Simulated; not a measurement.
Coupled-cluster diagnostics for the cluster PtS₂⁺.

Geometry of the doublet (r2SCAN-D4/def2-TZVP):

```xyz
3

Pt    0.236   -0.588   -0.316
S    -0.391   -0.629    1.666
S     0.155    1.217   -1.350
```

In the def2 sets Pt takes a core potential; there is no spin–orbit coupling. Correlated methods freeze 10 core orbitals; core or outer-core shells of Pt are correlated, in sets that lack core-valence functions. Another isomer (doublet) lies 1.44 eV lower at PBE0-D4/def2-TZVP; other spin states weren't run for this one.

(1) Estimate the CCSD(T) correlation energy, the shares of MP2 and (T), T1 and the reference's ⟨S²⟩ for: charge 1, doublet, own geometry in def2-TZVPP; and the rough time on 4 threads of Arm Neoverse V2 on a shared host.

Answers

(1) 
| state | basis | correlation (eV) | MP2 share (%) | (T) share (%) | T1 | ⟨S²⟩ (pure) | wall time | remarks |
| --- | --- | --- | --- | --- | --- | --- | --- | --- |
| charge 1, doublet, own geometry | def2-TZVPP | -25.580 | 94.5 | 5.8 | 0.063 | 2.31 (0.75) | 32 s | flagged by the program, large T1, spin-contaminated |
Customary marks for T1 are 0.02 (closed shells), 0.045 (open shells) and about 0.05 (3d metals). T1 exceeds 0.02 in 1 of 1 rows and 0.045 in 1; the higher it lies, the less the single-reference result can be trusted.
